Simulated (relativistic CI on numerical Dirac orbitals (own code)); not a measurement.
Energy levels of Ac75+

Method of calculation: Dirac-Coulomb-Breit CI, separate exchange-only KLI orbitals for each configuration, model QED, unscaled Slater integrals (own radial code, finite nucleus).

Configuration list (outside the closed core [Ne]): 3s2 3p2, 3s2 3p 3d, 3s 3p3, 3s2 3d2, 3p4, 3s 3p2 3d, 3p2 3d2, 3s 3p 3d2, 3p3 3d, 3s2 3d 4s, 3s2 3d 4p, 3s2 3p 4s, 3s 3p 3d 4s, 3p3 4s, 3s2 3p 4p, 3s 3p 3d 4p, 3p3 4p, 3s2 3p 4d, 3p2 3d 4s, 3s2 3p 4f, 3s 3p2 4s, 3p2 3d 4p, 3s 3p2 4p, 3s 3p2 4d, 3s 3p2 4f, 3s2 4s2, 3s2 3p 5s, 3s2 4s 4p, 3s2 3p 5p, 3s2 3p 5d, 3s2 3p 5f, 3s2 3p 5g, 3s2 4p2, 3s 3p 4s2, 3s 3p 4s 4p, 3s 3p2 5s. Levels of other configurations are missing.

The lowest level is 3s2 3p2 3P_0, with 68 % of that term; Hund's rules for 3s2 3p2 give 3P with J = 0, in agreement.

| No. | Configuration | Term | J | E (eV) | % | Lifetime (s) |
| --- | --- | --- | --- | --- | --- | --- |
| 1 | 3s2 3p2 | 3P | 0 | 0.00 | 68 |  |
| 2 | 3s2 3p2 | 3P | 1 | 870.44 | 100 | 2.54e-10 |
| 3 | 3s2 3p2 | 1D | 2 | 881.69 | 65 | 6.09e-09 |
| 4 | 3s 3p3(2P°) | 3P° | 2 | 1101.63 | 48 | 2.01e-11 |
| 5 | 3s 3p3(2D°) | 3D° | 1 | 1133.06 | 24 | 3.42e-13 |
| 6 | 3s2 3p 3d | 3F° | 2 | 1148.16 | 74 | 5.51e-11 |
| 7 | 3s2 3p 3d | 3D° | 1 | 1210.93 | 39 | 3.93e-14 |
| 8 | 3s2 3p 3d | 3P° | 2 | 1364.65 | 47 | 1.17e-12 |
| 9 | 3s2 3p 3d | 3F° | 3 | 1367.26 | 48 | 1.58e-12 |
| 10 | 3s 3p2(1S)<2S> 3d | 3D | 1 | 1385.80 | 47 | 1.03e-11 |
| 11 | 3s 3p2(1S)<2S> 3d | 3D | 2 | 1395.61 | 30 | 1.06e-11 |
| 12 | 3s 3p2(1S)<2S> 3d | 3D | 3 | 1596.54 | 38 | 1.48e-12 |
| 13 | 3s 3p2(1S)<2S> 3d | 3D | 2 | 1614.95 | 26 | 1.37e-12 |
| 14 | 3s2 3p2 | 3P | 2 | 1761.96 | 65 | 5.10e-11 |
| 15 | 3s2 3p2 | 1S | 0 | 1787.85 | 67 | 6.79e-11 |
| 16 | 3s 3p3(2D°) | 3D° | 2 | 1957.46 | 49 | 3.81e-13 |
| 17 | 3s 3p3(2D°) | 3D° | 3 | 1982.56 | 95 | 5.44e-13 |
| 18 | 3s 3p3(2P°) | 3P° | 0 | 1994.40 | 81 | 3.35e-13 |
| 19 | 3s 3p3(2D°) | 1D° | 2 | 2011.63 | 49 | 1.67e-13 |
| 20 | 3s 3p3(2P°) | 3P° | 1 | 2014.51 | 28 | 2.12e-13 |
| 21 | 3s 3p3(2P°) | 3P° | 1 | 2031.57 | 32 | 5.80e-14 |
| 22 | 3s2 3p 3d | 3F° | 3 | 2066.83 | 48 | 8.95e-14 |
| 23 | 3s2 3p 3d | 3P° | 1 | 2078.20 | 40 | 4.46e-14 |
| 24 | 3s2 3p 3d | 3P° | 0 | 2078.81 | 81 | 5.62e-14 |
| 25 | 3s2 3p 3d | 3D° | 2 | 2079.54 | 33 | 3.59e-14 |
| 26 | 3s 3p2(3P)<4P> 3d | 5F | 2 | 2219.54 | 33 | 1.34e-12 |
| 27 | 3s 3p2(3P)<4P> 3d | 5D | 0 | 2225.83 | 77 | 6.04e-12 |
| 28 | 3s2 3p 3d | 3F° | 4 | 2226.51 | 99 | 1.35e-10 |
| 29 | 3s 3p2(3P)<4P> 3d | 5D | 1 | 2228.92 | 49 | 3.09e-12 |
| 30 | 3s 3p2(3P)<4P> 3d | 5F | 3 | 2236.64 | 41 | 2.75e-12 |
| 31 | 3s2 3p 3d | 1D° | 2 | 2240.28 | 43 | 1.74e-12 |
| 32 | 3p4 | 3P | 2 | 2252.63 | 35 | 1.91e-13 |
| 33 | 3s 3p2(1D)<2D> 3d | 3G | 4 | 2259.26 | 32 | 1.32e-11 |
| 34 | 3s2 3p 3d | 3D° | 3 | 2266.10 | 65 | 6.86e-13 |
| 35 | 3p4 | 1S | 0 | 2272.07 | 42 | 1.62e-13 |
| 36 | 3s 3p2(3P)<2P> 3d | 3F | 2 | 2275.73 | 52 | 1.64e-13 |
| 37 | 3s2 3p 3d | 1P° | 1 | 2280.44 | 61 | 9.30e-13 |
| 38 | 3s 3p2(3P)<4P> 3d | 3D | 3 | 2286.90 | 31 | 8.20e-14 |
| 39 | 3s 3p2(1D)<2D> 3d | 3P | 1 | 2293.08 | 27 | 7.64e-14 |
| 40 | 3s 3p2(1D)<2D> 3d | 3G | 3 | 2297.29 | 38 | 7.39e-14 |
| 41 | 3s 3p2(3P)<2P> 3d | 3D | 1 | 2298.90 | 47 | 6.55e-14 |
| 42 | 3s 3p2(1D)<2D> 3d | 3D | 2 | 2299.71 | 26 | 5.02e-14 |
| 43 | 3s 3p2(3P)<2P> 3d | 3F | 2 | 2331.88 | 26 | 4.01e-14 |
| 44 | 3s 3p2(1D)<2D> 3d | 3D | 1 | 2335.30 | 39 | 3.66e-14 |
| 45 | 3s 3p2(1D)<2D> 3d | 3P | 0 | 2338.97 | 38 | 4.74e-14 |
| 46 | 3s2 3d2 | 3F | 2 | 2385.31 | 41 | 2.68e-14 |
| 47 | 3s 3p2(3P)<4P> 3d | 5D | 4 | 2415.84 | 46 | 1.76e-11 |
| 48 | 3s2 3d2 | 3P | 0 | 2418.58 | 42 | 2.39e-14 |
| 49 | 3s 3p2(3P)<4P> 3d | 3P | 2 | 2443.17 | 33 | 4.87e-13 |
| 50 | 3s 3p2(1D)<2D> 3d | 3G | 5 | 2445.64 | 63 | 2.79e-11 |
| 51 | 3s 3p2(3P)<4P> 3d | 3F | 3 | 2455.18 | 40 | 8.55e-13 |
| 52 | 3s 3p2(1D)<2D> 3d | 3D | 3 | 2468.94 | 62 | 4.81e-13 |
| 53 | 3s 3p2(3P)<4P> 3d | 3P | 1 | 2470.89 | 34 | 7.79e-13 |
| 54 | 3s 3p2(1D)<2D> 3d | 3F | 4 | 2473.80 | 43 | 7.87e-13 |
| 55 | 3s 3p2(1D)<2D> 3d | 1D | 2 | 2478.47 | 34 | 2.93e-13 |
| 56 | 3s 3p2(3P)<2P> 3d | 3D | 3 | 2486.89 | 38 | 1.15e-13 |
| 57 | 3s 3p2(3P)<2P> 3d | 3F | 4 | 2490.64 | 51 | 1.85e-13 |
| 58 | 3s 3p2(3P)<4P> 3d | 3D | 1 | 2493.79 | 34 | 2.61e-13 |
| 59 | 3s 3p<3P°> 3d2(3F) | 5G° | 2 | 2502.07 | 22 | 1.40e-12 |
| 60 | 3s 3p2(1D)<2D> 3d | 3S | 1 | 2509.99 | 25 | 4.05e-13 |
| 61 | 3s 3p2 3d | 3P | 2 | 2510.74 | 21 | 2.70e-13 |
| 62 | 3s 3p2(3P)<2P> 3d | 1F | 3 | 2511.11 | 35 | 1.13e-13 |
| 63 | 3s 3p2(3P)<4P> 3d | 3P | 0 | 2513.41 | 50 | 3.28e-13 |
| 64 | 3p3(2P°) 3d | 3P° | 0 | 2523.20 | 48 | 4.42e-13 |
| 65 | 3s 3p2(3P)<2P> 3d | 3D | 2 | 2524.10 | 34 | 6.60e-14 |
| 66 | 3p3(2P°) 3d | 3F° | 3 | 2530.37 | 17 | 4.08e-13 |
| 67 | 3s 3p<3P°> 3d2(3F) | 5G° | 2 | 2531.66 | 33 | 1.75e-13 |
| 68 | 3p3(2P°) 3d | 3D° | 1 | 2533.13 | 31 | 2.31e-13 |
| 69 | 3s 3p<3P°> 3d2(3F) | 5G° | 3 | 2551.22 | 16 | 9.33e-14 |
| 70 | 3s2 3d2 | 3F | 3 | 2559.48 | 69 | 4.51e-14 |

Energies count from the lowest computed level; ° marks odd parity; lifetimes are radiative, by E1, M1, E2, M2 decay to levels of this space only. Percentages are summed over parent terms; the parents shown are those of the largest component, closed shells are left out there, and <> holds an intermediate term.

The mean weight of the leading LS term, summed over parents, in these 70 levels is 45 %, and that of the leading jj configuration (from the same eigenvectors) 87 %, so jj coupling describes them better and the LS labels are nominal.

At this charge energies of transitions that change n are usually good to better than 1 %, and those within a shell (Δn = 0) to a few per cent.

LS names give the leading component of a level, which can be under half, so a name can repeat, a term be missing and a line seem to break the LS rules.

Cost: the calculation behind this took 3.6 s on one thread (processor not recorded).
